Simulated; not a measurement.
Input:

Input:
```yaml
crystal:
  periodic: [false, false, false]
  atoms:
    - {symbol: Cd, position_ang: [-0.25109247, -0.79782338, -0.38106613]}
    - {symbol: Cl, position_ang: [1.30828566, 1.28674475, -0.42634009]}
    - {symbol: Cl, position_ang: [-0.59931869, 0.96593302, 1.50229152]}
basis:
  gaussian:
    orbitals: def2-TZVPD
hamiltonian:
  xc: {name: B3LYP}
magnetization: {spin_polarized: true, initial_magnetization: 2}
output: {forces: true}
```

Problem. Which total energy does the run end on?

Solution. -1088.27032 Eh (B3LYP/def2-TZVPD). The basis has 132 functions.

This is the triplet of CdCl2 (⟨S²⟩ = 2.005) at a strongly bent geometry, an excited state: the molecule's ground state is the linear closed-shell singlet. The spin state was set by rule; other spins were not relaxed.
